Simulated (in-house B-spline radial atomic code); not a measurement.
RPA and G0W0 for Mt2+, [Rn] 5f14 6d5 7s2, highest spin, as one setting changes: the highest l of the empty states. Start: PBE. A dash marks a level of low quasi-particle weight. Computed with a B-spline radial code for spherical atoms: all electrons, scalar-relativistic (spin-free one-electron X2C), finite nucleus, each spin shell either full or empty, empty states to the listed l with an (l + 1/2)⁻⁴ tail; G0W0 by contour deformation at full frequency.

The configuration is carried over from the isoelectronic series.

Without the two-electron picture change, the correlation of inner shells comes somewhat too large for so heavy an element.

```json
{"highest l of the empty states": "5", "RPA summed (Eh)": "-8.7247", "RPA extrapolated (Eh)": "-10.558", "G0W0 level (eV)": "7s down -28.412"}
{"highest l of the empty states": "6", "RPA summed (Eh)": "-9.4081", "RPA extrapolated (Eh)": "-10.582", "G0W0 level (eV)": "7s down -28.391"}
{"highest l of the empty states": "7", "RPA summed (Eh)": "-9.7799", "RPA extrapolated (Eh)": "-10.54", "G0W0 level (eV)": "7s down -28.392"}
{"highest l of the empty states": "8", "RPA summed (Eh)": "-9.9956", "RPA extrapolated (Eh)": "-10.507", "G0W0 level (eV)": "7s down -28.384"}
{"highest l of the empty states": "9", "RPA summed (Eh)": "?", "RPA extrapolated (Eh)": "?", "G0W0 level (eV)": "?"}
{"highest l of the empty states": "10", "RPA summed (Eh)": "?", "RPA extrapolated (Eh)": "?", "G0W0 level (eV)": "?"}
{"highest l of the empty states": "11", "RPA summed (Eh)": "-10.254", "RPA extrapolated (Eh)": "-10.425", "G0W0 level (eV)": "7s down -28.377"}
```

**Question.** What belongs in the row for 9?

**Answer.** RPA summed (Eh): -10.124; RPA extrapolated (Eh): -10.471; G0W0 level (eV): 7s down -28.381.

**Question.** What belongs in the row for 10?

**Answer.** RPA summed (Eh): -10.204; RPA extrapolated (Eh): -10.445; G0W0 level (eV): 7s down -28.379.

Timing: 7 timed runs behind this took 11 to 20 s of wall time each (median 15 s), on one thread of Intel Xeon Platinum 8488C (Sapphire Rapids). The hosts were shared with other jobs, which can slow a run.
